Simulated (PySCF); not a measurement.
Compound: C2H4F2OSi.
SMILES with atom numbers: `[CH2:1]=[CH:2][O:3][SiH:4]([F:5])[F:6]` (hydrogens: H7, H8 on C1; H9 on C2; H10 on Si4)

Structure used (GFN2-xTB), in Å, numbered top down from 1:
```xyz
10
C2H4F2OSi angstrom
C      2.0704   -0.4368   -0.2451
C      0.9278    0.1337    0.0852
O     -0.2482   -0.2407   -0.4864
Si    -1.7977    0.1277   -0.4012
F     -2.4792   -0.4958    0.8979
F     -2.0380    1.6867   -0.1615
H      2.9911   -0.1247    0.2090
H      2.1094   -1.2262   -0.9743
H      0.8578    0.9283    0.8163
H     -2.3845   -0.3475   -1.6153
```

PySCF, density fitting, gas phase, GFN2-xTB geometry. The standard run uses grid level 2 after a coarse-grid start, the def2-universal JK fitting basis (with tight functions added where the orbital basis needs them), an energy threshold of 1e-9 Eh and DIIS. The changed runs have no coarse-grid stage.

Q: Standard PBE0/pcSseg-1: E = -642.628013 Eh, HOMO -7.540 eV, LUMO 0.190 eV, dipole 1.434 D, 14 cycles (coarse-grid cycles included). What changes at PBE0/pcSseg-1 with: energy threshold 1e-08 Eh, fitting basis def2-universal-jkfit?

A: E = -642.628067 Eh (-0.054 mEh), HOMO -7.540 eV (0.000), LUMO 0.190 eV (0.000), dipole 1.434 D (0.000), 9 SCF cycles. Of the changed settings only the fitting basis enters the energy expression; the total energy moves by 0.03 kcal/mol.

The cycles:
```
cycle   1  E = -642.4948924928  dE =  7.845e-01  |g| = 8.980e-01  |ddm| = 2.915e+00
cycle   2  E = -642.3791044101  dE =  1.158e-01  |g| = 1.256e+00  |ddm| = 1.282e+00
cycle   3  E = -642.6276136737  dE = -2.485e-01  |g| = 4.754e-02  |ddm| = 7.632e-01
cycle   4  E = -642.6279210725  dE = -3.074e-04  |g| = 2.508e-02  |ddm| = 4.584e-02
cycle   5  E = -642.6280481129  dE = -1.270e-04  |g| = 9.310e-03  |ddm| = 2.208e-02
cycle   6  E = -642.6280643902  dE = -1.628e-05  |g| = 3.174e-03  |ddm| = 7.969e-03
cycle   7  E = -642.6280666323  dE = -2.242e-06  |g| = 2.392e-04  |ddm| = 2.258e-03
cycle   8  E = -642.6280666372  dE = -4.926e-09  |g| = 1.896e-04  |ddm| = 2.458e-04
cycle   9  E = -642.6280666429  dE = -5.684e-09  |g| = 2.731e-05  |ddm| = 1.139e-04
```

Q: What changes at PBE0/pcSseg-1 with: grid level 4, damping 0.3 at the start, DIIS from the seventh cycle?

A: E = -642.628022 Eh (-0.009 mEh), HOMO -7.540 eV (0.000), LUMO 0.190 eV (0.000), dipole 1.434 D (0.000), 13 SCF cycles. The result matches the standard run within 0.02 mEh and 0.003 eV.

The cycles:
```
cycle   1  E = -642.4948478861  dE =  7.844e-01  |g| = 8.980e-01  |ddm| = 2.915e+00
cycle   2  E = -642.5717722640  dE = -7.692e-02  |g| = 6.075e-01  |ddm| = 8.556e-01
cycle   3  E = -642.6025926378  dE = -3.082e-02  |g| = 4.069e-01  |ddm| = 5.452e-01
cycle   4  E = -642.6163415941  dE = -1.375e-02  |g| = 2.750e-01  |ddm| = 3.609e-01
cycle   5  E = -642.6225830647  dE = -6.241e-03  |g| = 1.872e-01  |ddm| = 2.453e-01
cycle   6  E = -642.6170943552  dE =  5.489e-03  |g| = 2.631e-01  |ddm| = 2.393e-01
cycle   7  E = -642.6065525722  dE =  1.054e-02  |g| = 3.702e-01  |ddm| = 3.324e-01
cycle   8  E = -642.6280075154  dE = -2.145e-02  |g| = 9.994e-03  |ddm| = 1.901e-01
cycle   9  E = -642.6280210660  dE = -1.355e-05  |g| = 2.570e-03  |ddm| = 6.209e-03
cycle  10  E = -642.6280221172  dE = -1.051e-06  |g| = 5.760e-04  |ddm| = 1.767e-03
cycle  11  E = -642.6280221911  dE = -7.390e-08  |g| = 1.403e-04  |ddm| = 4.959e-04
cycle  12  E = -642.6280221956  dE = -4.512e-09  |g| = 3.837e-05  |ddm| = 1.207e-04
cycle  13  E = -642.6280221959  dE = -3.376e-10  |g| = 7.064e-06  |ddm| = 3.428e-05
```

Time and hardware: 3 timed runs behind this (PBE0/pcSseg-1 NMR shielding; inputs of 10 atoms) took 5.5 to 16 s of wall time each, on one thread of Arm Neoverse V2. The hosts were shared with other jobs, which can slow a run.
